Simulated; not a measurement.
Species: Fl I. Configuration: [Rn] 5f14 6d10 7s2 7p1.5 7d0.5 (fractional occupations, a model configuration). All-electron calculation, Dirac Kohn-Sham, PBE, spin-unpolarised, spherical densities, finite nucleus; open shells fill j = l - 1/2 first; Fermi nuclear charge, rms radius 6.1 fm (estimated from 0.836 A^(1/3) + 0.57 fm). Program: a radial shooting solver on a logarithmic mesh with Libxc functionals.

Spin-orbit splittings of the eigenvalues, e(l+1/2) - e(l-1/2), with zeta = 2 splitting/(2l+1) and mean radii in bohr:

| shell | occ. | splitting (eV) | zeta (eV) | <r> j=l-1/2 | <r> j=l+1/2 |
|---|---|---|---|---|---|
| 2p | 6 | 12010 | 8009 | 0.02992 | 0.04369 |
| 3p | 6 | 2913 | 1942 | 0.09524 | 0.1198 |
| 3d | 10 | 485.8 | 194.3 | 0.1020 | 0.1085 |
| 4p | 6 | 834.7 | 556.4 | 0.2170 | 0.2615 |
| 4d | 10 | 132.0 | 52.82 | 0.2527 | 0.2643 |
| 4f | 14 | 39.07 | 11.16 | 0.2434 | 0.2488 |
| 5p | 6 | 241.8 | 161.2 | 0.4437 | 0.5302 |
| 5d | 10 | 33.80 | 13.52 | 0.5584 | 0.5836 |
| 5f | 14 | 7.370 | 2.106 | 0.6667 | 0.6824 |
| 6p | 6 | 52.51 | 35.01 | 0.9401 | 1.167 |
| 6d | 10 | 4.286 | 1.714 | 1.492 | 1.607 |
| 7p | 1.5 | 4.149 | 2.766 | 2.699 | 3.892 |
| 7d | 0.5 | 0.005150 | 0.002060 | 14.67 | 14.85 |

The calculation behind this took 0.26 s on one thread (processor not recorded).
